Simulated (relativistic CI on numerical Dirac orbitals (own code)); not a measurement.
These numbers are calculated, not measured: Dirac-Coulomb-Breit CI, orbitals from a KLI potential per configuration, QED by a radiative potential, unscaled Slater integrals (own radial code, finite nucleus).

The strongest absorption lines from the ground level of an ion, among the configurations computed and to levels below about 2320 eV (vacuum wavelength in Å, gf): 8.5625 (0.00079), 8.7381 (0.0013), 12.402 (0.59).

Task: Which ion is it?
A. Hs LXXXIX
B. Hs LXXXV
C. Mc XCIV
D. Hs LXXXVII

Result: D. Hs LXXXVII has 22 electrons and the ground level 3s2 3p6 3d4 3P_0; the strongest line goes to 3s2 3p5 3d5 3D°_1. The pattern of lines fixes the number of electrons, and along that sequence the line energies rise steadily with the charge (about as its square where n changes within one kind of shell, about linearly where n is kept but much faster in heavy ions where fine structure, which grows about as Z⁴, sets the gap, and irregularly where shells cross), which fixes Z. Configurations outside the model, such as inner-shell arrays, can give stronger lines. At this charge energies of transitions that change n are usually good to better than 1 %, and those within a shell (Δn = 0) to a few per cent.

LS names give the leading component of a level, which can be under half, so a name can repeat, a term be missing and a line seem to break the LS rules.

Cost: the calculation behind this took 1.7 s (wall time) on one thread (processor not recorded).
